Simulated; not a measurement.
Values are calculated unless marked as measured or tabulated.
All-electron atom: Lu2+ in [Xe] 4f14 6s0.5 6p0.5 (fractional occupations, a model configuration). Level of theory: Dirac Kohn-Sham, PBEsol, spin-unpolarised, spherical densities, point nucleus; open shells fill j = l - 1/2 first (a radial shooting solver on a logarithmic mesh with Libxc functionals).

Unscreened Slater integrals over Kohn-Sham orbitals (eV). Large and small components are both included. Empty in this configuration: 5d3/2.

integral           value
F0(6p1/2,6p1/2)   6.7467
F0(6p1/2,6s1/2)   7.2755
G1(6p1/2,6s1/2)   4.7611
F0(6p1/2,4f7/2)   8.8741
G4(6p1/2,4f7/2)  0.27465
F0(6p1/2,4f5/2)   8.8833
G2(6p1/2,4f5/2)  0.29883
F0(6p1/2,5d3/2)   7.9689
G1(6p1/2,5d3/2)   2.0640
F0(6s1/2,6s1/2)   8.0218
F0(6s1/2,4f7/2)   10.451
G3(6s1/2,4f7/2)  0.40305
F0(6s1/2,4f5/2)   10.464
G3(6s1/2,4f5/2)  0.39103
F0(6s1/2,5d3/2)   9.1148
G2(6s1/2,5d3/2)   2.8287
F0(4f7/2,4f7/2)   35.159
F2(4f7/2,4f7/2)   16.440
F4(4f7/2,4f7/2)   10.263
F6(4f7/2,4f7/2)   7.3695
F0(4f7/2,4f5/2)   35.491
F2(4f7/2,4f5/2)   16.614
F4(4f7/2,4f5/2)   10.376
G2(4f7/2,4f5/2)   16.562
G4(4f7/2,4f5/2)   10.344
G6(4f7/2,4f5/2)   7.4292
F0(4f7/2,5d3/2)   15.027
F2(4f7/2,5d3/2)   3.4939
G3(4f7/2,5d3/2)   1.3368
G5(4f7/2,5d3/2)   1.0033
F0(4f5/2,4f5/2)   35.831
F2(4f5/2,4f5/2)   16.795
F4(4f5/2,4f5/2)   10.493
F0(4f5/2,5d3/2)   15.057
F2(4f5/2,5d3/2)   3.4301
G1(4f5/2,5d3/2)   1.6315
G3(4f5/2,5d3/2)   1.2825
F0(5d3/2,5d3/2)   11.596
F2(5d3/2,5d3/2)   5.9348

The calculation behind this needed 0.28 s of wall time on one thread of Arm Neoverse N1. The host was shared with other jobs, which can slow a run.
